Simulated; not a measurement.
Input (CCSD(T,full)/cc-pwCVTZ):
A basis named .json is the Basis Set Exchange file of that set.

Input:
```yaml
crystal:
  periodic: [false, false, false]
  atoms:
    - {symbol: C, position_ang: [-1.10027630, 0.11721448, 0.11355646]}
    - {symbol: N, position_ang: [0.21721531, -0.02314035, -0.02241819]}
    - {symbol: C, position_ang: [1.38591868, -0.14764449, -0.14303682]}
    - {symbol: H, position_ang: [-1.62895613, -0.53962820, 0.78765224]}
    - {symbol: H, position_ang: [-1.60540531, 0.88419074, -0.45384278]}
basis:
  gaussian:
    orbitals: cc-pwCVTZ.json
magnetization: {spin_polarized: true, initial_magnetization: 1}
correlation: {method: ccsd_t, frozen_orbitals: {C: 0, H: 0, N: 0}}
```

Output:

```
Functional definition: HF
integrals: 0.66 GiB planned
925 factors; integrals over basis functions are off by at most 1.3e-3 eV
mean field: 0.42 GiB planned
mean field evaluation 1: about -3571.7076 eV, gradient 1.5e1 eV
mean field evaluation 2: about -3571.7117 eV, gradient 1.5e1 eV
mean field evaluation 4: about -3573.2294 eV, gradient 3.5e0 eV
mean field evaluation 8: about -3573.3477 eV, gradient 4.2e-1 eV
mean field evaluation 16: about -3573.3583 eV, gradient 1.3e-6 eV
mean field evaluation 32: about -3569.3502 eV, gradient 1.8e-1 eV
mean field evaluation 64: about -3567.0436 eV, gradient 1.6e1 eV
mean field -3573.35828094 eV, -131.3184947152 hartree, gradient 1.3e-6 eV, S^2 0.831046; 1 other end points of the search recorded, 0 dependent functions left out
reference -3573.35828094 eV, -131.3184947152 hartree; 11, 10 occupied and 146, 147 virtual orbitals, 925 factors
second order -16.55778934 eV of doubles, -0.00000000 eV of singles
coupled cluster: 1.51 GiB planned
cycle   1  -16.76772215 eV  change   -2.1e-1 eV  update   9.6e-2
cycle   2  -17.21838814 eV  change   -4.5e-1 eV  update   3.4e-2
cycle   3  -17.34491316 eV  change   -1.3e-1 eV  update   2.1e-2
cycle   4  -17.34223014 eV  change    2.7e-3 eV  update   8.1e-3
cycle   5  -17.34325091 eV  change   -1.0e-3 eV  update   3.6e-3
cycle   6  -17.34466578 eV  change   -1.4e-3 eV  update   1.1e-3
cycle   7  -17.34450219 eV  change    1.6e-4 eV  update   3.7e-4
cycle   8  -17.34456652 eV  change   -6.4e-5 eV  update   1.5e-4
cycle   9  -17.34458773 eV  change   -2.1e-5 eV  update   6.0e-5
cycle  10  -17.34456307 eV  change    2.5e-5 eV  update   2.4e-5
coupled cluster: 1.52 GiB planned
perturbative correction -0.69015653 eV, -0.0253627848 hartree
Total energy: -3591.39300054 eV, -131.9812584362 hartree
```

It need not be the lowest isomer of its formula.
